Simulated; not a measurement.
Start from `CO[SiH](O)S` and change one atom or group to get `N[SiH2][SiH](O)S`.

PBE0-D4/def2-TZVP geometries, multiplicity 1. Each molecule was computed in one conformer, which needn't be the lowest.

```csv
property,`CO[SiH](O)S`
LUMO energy (ωB97M-V/def2-TZVPP) / eV,2.26
HOMO energy (ωB97M-V/def2-TZVPP) / eV,-9.86
size of the dipole moment (ωB97M-V/def2-TZVPP) / D,2.13
HOMO energy (PBE0/def2-TZVPP) / eV,-7.63
HOMO energy (B3LYP/def2-TZVPP) / eV,-7.36
LUMO energy (B3LYP/def2-TZVPP) / eV,0.20
```

Problem. Give the same properties after the change, and the shifts. (Estimate.)

Solution. The calculation gave: 
```tsv
property	`N[SiH2][SiH](O)S`	shift
LUMO energy (ωB97M-V/def2-TZVPP) / eV	1.15	-1.11
HOMO energy (ωB97M-V/def2-TZVPP) / eV	-9.48	0.38
size of the dipole moment (ωB97M-V/def2-TZVPP) / D	1.85	-0.28
HOMO energy (PBE0/def2-TZVPP) / eV	-7.34	0.29
HOMO energy (B3LYP/def2-TZVPP) / eV	-7.13	0.23
LUMO energy (B3LYP/def2-TZVPP) / eV	-0.72	-0.92
```

With PBE0 the HOMO rises by 0.29 eV and the LUMO falls by 0.99 eV, so the gap narrows by about 1.28 eV. PBE moves the HOMO by 0.30 eV and ωB97M-V by 0.38 eV. Dipoles are sizes alone; their direction can turn.

B3LYP here is the variant with VWN-RPA as its local correlation; programs differ in this.

Positive LUMOs are unbound, so they and the gaps depend on the basis.

Wall times of runs on species here (11 to 12 atoms): PBE0-D4/def2-TZVPP single point (2 runs), 3.6 to 4.1 s each; wB97M-V/def2-TZVPP single point (2 runs), 14 s each; PBE0-D4/def2-TZVP relaxation (2 runs), 1.8 to 2.1 min each. They ran on 4 threads of Arm Neoverse V1 or Arm Neoverse V2. The hosts were shared, and the program was a development build.
